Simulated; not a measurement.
Reactions of CH5GaO2, SMILES `[CH3][Ga]([OH])[OH]`.

Calculated with an electronic-structure code (gas phase, PBE0-D4/def2-TZVP geometries, no zero-point term in ΔE). CBS: MP2 limit from def2 TZ/QZ plus the TZ coupled-cluster correction, frozen cores. This one scheme is used for every species. DFT in def2-TZVPP. def2 core potentials past Kr. For Ga, Ge, I, Se outer-core shells are correlated without core-valence functions, which leaves a few kJ/mol of doubt a bond. Scalar relativity is left out up to krypton. One conformer a species, not always the lowest.

| reaction | MP2/CBS(def2) (eV) | ωB97M-V (eV) | r2SCAN-D4 (eV) | B2PLYP (eV) |
| --- | --- | --- | --- | --- |
| `[CH3][Ga]([OH])[OH]` + `[NH2][GeH3]` → `C[NH][GeH3]` + `[OH][GaH][OH]` | 0.90 | 0.80 | 0.81 | 0.81 |
| `[CH3][Ga]([OH])[OH]` + CH₃OH → `C[O][Ga]([OH])[OH]` + CH₄ | -0.56 | -0.55 | -0.61 | -0.63 |
| `[CH3][Ga]([OH])[OH]` + `[CH3][GeH2][SeH]` → `[CH3][GeH2][Se]C` + `[OH][GaH][OH]` | 0.50 | 0.47 | 0.47 | 0.48 |
| `[CH3][Ga]([OH])[OH]` + `COC(Cl)I` → `C[O][Ga]([OH])[OH]` + `CC(Cl)I` | -0.86 | -0.75 | -0.74 | -0.82 |

(1) Give the CCSD(T)/CBS values in the same order. (An estimate is asked.)

Largest T1 diagnostic: 0.015, for `[OH][GaH][OH]`.

## Answers

(1) The program gave: 0.85, -0.55, 0.50, -0.82 eV.

Wall times of runs on species here (5 to 12 atoms): PBE0-D4/def2-TZVPP single point (11 runs), 0.25 to 8.5 s each; PBE0-D4/def2-TZVP vibrational analysis (10 runs), 1.7 s to 7.1 min each. They ran on 2 to 4 threads of various AMD EPYC, Arm Neoverse and Intel Xeon processors (where recorded). Some hosts were shared, and the program was a development build.
